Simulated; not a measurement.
`OC(F)(F)N[SiH3]` + NH₃ → `NC(O)(F)F` + `N[SiH3]`  (substitution at a C–N bond)

Computed with an electronic-structure code on PBE0-D4/def2-TZVP structures; ΔE is electronic, products minus reactants. CCSD(T)/CBS adds triple-zeta CCSD(T) − MP2 to the extrapolated MP2 energy (def2 sets, frozen cores). This one scheme is used for every species. DFT in def2-TZVPP. B3LYP here is the variant with VWN-RPA as its local correlation; programs differ in this. One conformer a species, not always the lowest.

```tsv
level	ΔE (kJ/mol)	difference from CCSD(T)/CBS
PBE-D4	6.2	-0.3
r2SCAN-D4	5.3	-1.2
PBE0-D4	4.6	-1.9
B3LYP-D4	7.0	0.5
ωB97X-V	5.6	-0.9
ωB97M-V	5.8	-0.7
B2PLYP	3.6	-2.9
PBE	2.8	-3.7
r2SCAN	4.2	-2.3
PBE0	1.5	-5.0
B3LYP	1.8	-4.7
HF/def2-TZVPP	-3.0	-9.5
MP2/def2-TZVPP	6.6	0.1
SCS-MP2/def2-TZVPP	5.2	-1.3
CCSD/def2-TZVPP	4.3	-2.2
CCSD(T)/def2-TZVPP	5.7	-0.8
HF/def2-QZVPP	-2.6	-9.1
MP2/def2-QZVPP	7.2	0.7
SCS-MP2/def2-QZVPP	5.7	-0.8
HF/CBS(def2)	-2.5	-9.0
MP2/CBS(def2)	7.4	0.9
CCSD/CBS(def2)	5.0	-1.5
CCSD(T)/CBS	6.5	0
```

Largest T1 diagnostic among the species: 0.011.

In def2-TZVPP, CCSD(T) changes the Hartree–Fock value by +8.7 kJ/mol (the triples alone add +1.4 kJ/mol) and MP2 changes it by +9.6 kJ/mol. The D4 term adds +5.2 kJ/mol with B3LYP and +3.1 kJ/mol with PBE0; it sums over pairs of atoms, weighted by their polarisabilities, and B3LYP, whose exchange is more repulsive, gets the larger term.

CCSD(T)/CBS has its own doubt, a few kJ/mol and more with outer-core shells, so smaller differences from it don't rank the levels.

Wall times of runs on species here (4 to 11 atoms): PBE0-D4/def2-TZVPP single point (4 runs), 0.46 to 3 s each; B97M-V/def2-TZVPP single point (3 runs), 1.2 to 8.5 s each; PBE0-D4/def2-TZVP relaxation (4 runs), 2.4 to 25 s each; CCSD(T)/def2-TZVPP single point (4 runs), 1.6 s to 2.2 min each. They ran on 2 to 4 threads of various AMD EPYC, Arm Neoverse and Intel Xeon processors. The hosts were shared, and the program was a development build.
